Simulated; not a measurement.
Values are calculated unless marked as measured or tabulated.
All-electron atom: Cf2.5+ in [Rn] 5f8.5 7s1 (fractional occupations, a model configuration).

Code: a radial shooting solver on a logarithmic mesh with Libxc functionals. Model: Dirac Kohn-Sham, PBE, spin-unpolarised, spherical densities, point nucleus; open shells are shared between the two j in proportion to 2j + 1.

Energy parts (hartree):
part                       energy
total                 -33107.7957
kinetic                42295.6873
electron-nucleus      -86994.6984
Hartree                12129.9976
exchange-correlation    -538.7822

Orbitals (lengths in bohr, moments of r in powers of bohr; r(90%) holds 90 % of the orbital's charge):
orbital	occ.	eigenvalue (hartree)	r(90%)	<r^4>	<r>	<1/r>
1s1/2	2	-4978.888	0.0231	1.380e-07	0.01237	139.0
2s1/2	2	-953.6568	0.0813	0.00001812	0.05106	35.63
2p1/2	2	-920.9313	0.0700	0.00001017	0.04099	35.45
2p3/2	4	-727.1429	0.0848	0.00002157	0.05209	24.53
3s1/2	2	-246.2617	0.197	0.0006438	0.1334	12.84
3p1/2	2	-231.4823	0.190	0.0005405	0.1249	12.71
3p3/2	4	-186.0836	0.217	0.0009326	0.1448	9.808
3d3/2	4	-163.4765	0.193	0.0005802	0.1244	9.712
3d5/2	6	-154.6360	0.201	0.0006751	0.1301	9.170
4s1/2	2	-65.76643	0.413	0.01266	0.2884	5.502
4p1/2	2	-59.00359	0.414	0.01271	0.2858	5.380
4p3/2	4	-46.79305	0.467	0.02065	0.3240	4.387
4d3/2	4	-36.28232	0.471	0.02086	0.3182	4.213
4d5/2	6	-34.09481	0.486	0.02374	0.3293	4.022
4f5/2	6	-20.24949	0.482	0.02274	0.3131	3.778
4f7/2	8	-19.64993	0.489	0.02417	0.3185	3.706
5s1/2	2	-15.79167	0.831	0.2106	0.5892	2.485
5p1/2	2	-13.04798	0.865	0.2458	0.6085	2.369
5p3/2	4	-9.94103	0.978	0.4035	0.6887	1.992
5d3/2	4	-5.96361	1.10	0.6301	0.7558	1.775
5d5/2	6	-5.50051	1.14	0.7281	0.7832	1.700
6s1/2	2	-3.03981	1.82	4.811	1.282	1.051
6p1/2	2	-2.21070	2.03	7.461	1.417	0.9386
6p3/2	4	-1.68861	2.38	13.88	1.653	0.7812
5f5/2	3.64286	-1.18633	1.73	4.123	1.095	1.208
5f7/2	4.85714	-1.12077	1.78	4.668	1.125	1.176
7s1/2	1	-0.78620	4.31	150.1	3.045	0.4170

The highest occupied level is 7s1/2 at -21.394 eV. The density falls to 0.001 e/bohr^3 at r = 4.08 bohr. Summed over all electrons, <r^2> = 58.02 bohr^2, which gives a Langevin (diamagnetic) susceptibility term of -46 x 10^-6 cm^3/mol.

The run behind this needed 0.25 s on one thread (processor not recorded).
